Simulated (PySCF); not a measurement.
## Two-component Hartree-Fock for Fr+ (francium, charge +1)

Start: [Rn]. Calculated with PySCF 2.14 in dyall-v2z (27s24p15d8f, 230 functions): generalised Hartree-Fock with the X2C-1e Hamiltonian and a Gaussian nucleus; one run each with spin-orbit coupling (SO) switched off, then screened by Boettger's factors.

| spinor shell | electrons | ε, spin-free (eV) | ε, screened SO (eV) | weight of nominal j (screened SO) | rms radius, screened SO (bohr) |
| --- | --- | --- | --- | --- | --- |
| 1s1/2 | 2 | -101744.4 | -101688.7 | 1.000 | 0.0166 |
| 2s1/2 | 2 | -18787.5 | -18769.7 | 1.000 | 0.0672 |
| 2p1/2 | 2 | -15916.1 | -18041.7 | 1.000 | 0.0565 |
| 2p3/2 | 4 | -15916.1 | -15128.0 | 1.000 | 0.0655 |
| 3s1/2 | 2 | -4718.1 | -4712.3 | 1.000 | 0.171 |
| 3p1/2 | 2 | -3897.6 | -4383.0 | 1.000 | 0.163 |
| 3p3/2 | 4 | -3897.6 | -3713.1 | 1.000 | 0.181 |
| 3d3/2 | 4 | -3104.7 | -3186.2 | 1.000 | 0.158 |
| 3d5/2 | 6 | -3104.7 | -3046.4 | 1.000 | 0.162 |
| 4s1/2 | 2 | -1188.7 | -1186.7 | 1.000 | 0.372 |
| 4p1/2 | 2 | -915.67 | -1039.8 | 1.000 | 0.373 |
| 4p3/2 | 4 | -915.67 | -867.89 | 1.000 | 0.409 |
| 4d3/2 | 4 | -611.57 | -630.37 | 1.000 | 0.412 |
| 4d5/2 | 6 | -611.57 | -597.56 | 1.000 | 0.423 |
| 4f5/2 | 6 | -280.97 | -284.49 | 1.000 | 0.428 |
| 4f7/2 | 8 | -280.97 | -276.58 | 1.000 | 0.433 |
| 5s1/2 | 2 | -255.70 | -255.08 | 1.000 | 0.800 |
| 5p1/2 | 2 | -172.32 | -198.76 | 1.000 | 0.843 |
| 5p3/2 | 4 | -172.32 | -161.93 | 1.000 | 0.925 |
| 5d3/2 | 4 | -74.349 | -77.290 | 1.000 | 1.08 |
| 5d5/2 | 6 | -74.349 | -71.879 | 1.000 | 1.12 |
| 6s1/2 | 2 | -41.822 | -41.726 | 1.000 | 1.91 |
| 6p1/2 | 2 | -21.849 | -25.687 | 1.000 | 2.18 |
| 6p3/2 | 4 | -21.849 | -20.379 | 1.000 | 2.47 |

```tsv
quantity	spin-free	screened SO
E (hartree)	-24238.15514	-24295.46864
M_J	0	0
⟨J²⟩	0.000	0.000
⟨L²⟩	0.000	0.335
⟨S²⟩	0.000	0.335
```

Breit and QED terms are absent; they matter most for the inner s and p1/2 levels.

Densities and radii are taken from the X2C orbitals without a picture-change correction, which distorts them close to the nucleus.

Without spin-orbit coupling the j labels of p, d and f shells carry no meaning; the spin-free column gives the mean over the occupied spinors of each nl shell.

Run times: of two timed runs behind this, the shorter took 29 s of wall time and the longer 37 s, on 4 threads of Arm Neoverse V1. The hosts were shared with other jobs. Work shared with other runs, such as the integrals, isn't counted.
